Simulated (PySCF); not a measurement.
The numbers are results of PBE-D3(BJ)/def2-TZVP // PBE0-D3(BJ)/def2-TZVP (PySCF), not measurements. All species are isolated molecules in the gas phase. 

Reference species (SMILES): `[SiH2]=C(C)C` (neutral, multiplicity 1).

HOMO–LUMO gap: 3.20 eV
LUMO: -1.76 eV
HOMO: -4.96 eV
dipole moment: 0.33 D

After one change: the HOMO–LUMO gap increases by 0.33 eV; the LUMO increases by 0.43 eV; the HOMO increases by 0.09 eV; the dipole moment goes up by 0.76 D.

Question: Name the change that produced these shifts. The new species is one of these.
(A) `C/C=[SiH]/C`
(B) `C[C@@H]1C[SiH2]1`
(C) `C1C[SiH2]C1`
(D) `C/C=C/[SiH3]`

Answer: A, `C/C=[SiH]/C`
